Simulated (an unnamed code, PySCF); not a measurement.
Gas-phase reaction R1 → P1 + P2, each structure at its B3LYP-D3(BJ)/def2-TZVP stationary point, reached from a drawn start (curvature not checked).
R1, FH5OSi (SMILES F[SiH3].O) (charge 0, multiplicity 1):
| atom | x (Å) | y (Å) | z (Å) |
|---|---|---|---|
| Si | -0.0199 | -0.0561 | 1.0807 |
| F | 0.0806 | -0.1248 | 2.6935 |
| H | 1.3738 | -0.0393 | 0.5933 |
| H | -0.7395 | 1.1922 | 0.7703 |
| H | -0.7475 | -1.2682 | 0.6648 |
| O | -0.2568 | 0.0690 | -1.6619 |
| H | 0.1140 | 0.8794 | -2.0276 |
| H | 0.1953 | -0.6522 | -2.1131 |
P1: HF (SMILES F), charge 0, multiplicity 1.
P2: H4OSi (SMILES O[SiH3]), charge 0, multiplicity 1.

P less R. No zero-point or thermal terms. One arrangement of each flexible species, with no search for the lowest. No counterpoise correction.

Frozen-core correlation throughout.

The values were computed with the unnamed code; PySCF for the D3/D4 terms. No computed number here is a measurement.

Q: Give the reaction energy at the level BHLYP-D4/def2-TZVPPD.

A: 15.3 kcal/mol

Q: What is the computed reaction energy (B97M-V/def2-TZVPPD)?

A: 15.6 kcal/mol

Q: Give the reaction energy at the level CCSD/aug-cc-pV(T+d)Z.

A: 14.9 kcal/mol
